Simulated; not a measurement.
Consider the substitution at a C–S bond: `CS[SiH3]` + `[OH][Al]([OH])[SiH3]` → `C[O][Al]([OH])[SiH3]` + `[SiH3]S`.

Computed with an electronic-structure code on PBE0-D4/def2-TZVP structures; ΔE is electronic, products minus reactants. CCSD(T)/CBS adds triple-zeta CCSD(T) − MP2 to the extrapolated MP2 energy (def2 sets, frozen cores). DFT in def2-TZVPP. HSE06 is defined as in plane-wave codes. One conformer a species, not always the lowest.

**Question.** Is it downhill or uphill in electronic energy at CCSD(T)/CBS, and by how much? (Estimate.)

**Answer.** The program gave: Uphill: ΔE = +0.50 eV.

**Question.** What do these levels give: PBE0-D4, HSE06-D4, BLYP, PBE0, RPA@PBE/def2-TZVPP, HF/def2-TZVPP? (Best estimate.)

**Answer.** Computed: PBE0-D4 0.47, HSE06-D4 0.47, BLYP 0.40, PBE0 0.46, RPA@PBE/def2-TZVPP 0.38, HF/def2-TZVPP 0.33 eV.

Largest T1 diagnostic among the species: 0.013.

At CCSD(T), def2-SVP lies −0.26 eV from the extrapolated value and def2-TZVPP −0.06 eV. Leaving LDA and LC-ωPBE aside and taking each functional with its dispersion term where it has one, the values, not all of them listed here, spread over 0.10 eV, from CAM-B3LYP-D4 to revPBE-D4. In def2-TZVPP, CCSD(T) changes the Hartree–Fock value by +0.11 eV (the triples alone add +0.02 eV) and MP2 changes it by +0.20 eV.

Wall times of runs on species here (6 to 12 atoms): revPBE-D4/def2-TZVPP single point (4 runs), 0.9 to 2.7 s each; PBE0-D4/def2-TZVP vibrational analysis (4 runs), 28 s to 2.3 min each. They ran on 2 to 4 threads of Arm Neoverse V1 or Arm Neoverse V2 (where recorded). Some hosts were shared with other jobs. The program was a development build.
